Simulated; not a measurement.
Gas-phase electronic energies from the program, PBE0-D4/def2-TZVP geometries. CCSD(T)/CBS adds triple-zeta CCSD(T) − MP2 to the extrapolated MP2 energy (def2 sets, frozen cores). This one scheme is used for every species. Functionals use def2-TZVPP. For Ge outer-core shells are correlated without core-valence functions, which leaves a few kJ/mol of doubt a bond. Scalar relativity is left out up to krypton. One conformer a species, not always the lowest.

`C#C[CH](O)[GeH3]` + `CO[SiH](O)F` → `CO[SiH](F)[O][GeH3]` + `C#CCO`  (ligand exchange at a Ge–C bond)

Problem. Is it downhill or uphill in electronic energy at CCSD(T)/CBS, and by how much? (Best estimate.)

Solution. The calculation gave: Downhill: ΔE = -0.63 eV.

Problem. What do these levels give: PBE0-D4, B2PLYP, CCSD/def2-TZVPP, MP2/def2-QZVPP, HF/CBS(def2), CCSD/CBS(def2)? (An estimate is asked.)

Solution. The program gave: PBE0-D4 -0.59, B2PLYP -0.69, CCSD/def2-TZVPP -0.70, MP2/def2-QZVPP -0.63, HF/CBS(def2) -0.97, CCSD/CBS(def2) -0.67 eV.

Largest T1 diagnostic among the species: 0.012.

From PBE to PBE0 (25 % exact exchange), in def2-TZVPP and without D4, ΔE moves by −0.07 eV. In def2-TZVPP, CCSD(T) changes the Hartree–Fock value by +0.28 eV (the triples alone add +0.04 eV) and MP2 changes it by +0.31 eV.

Wall-clock times of runs on species here: PBE0-D4/def2-TZVP vibrational analysis (3 runs), 42 s to 1.9 min each. They ran on 3 to 4 threads of Arm Neoverse V1 (where recorded), plus one NVIDIA H100 GPU for one of the runs. Some shared hosts and GPUs; development build.
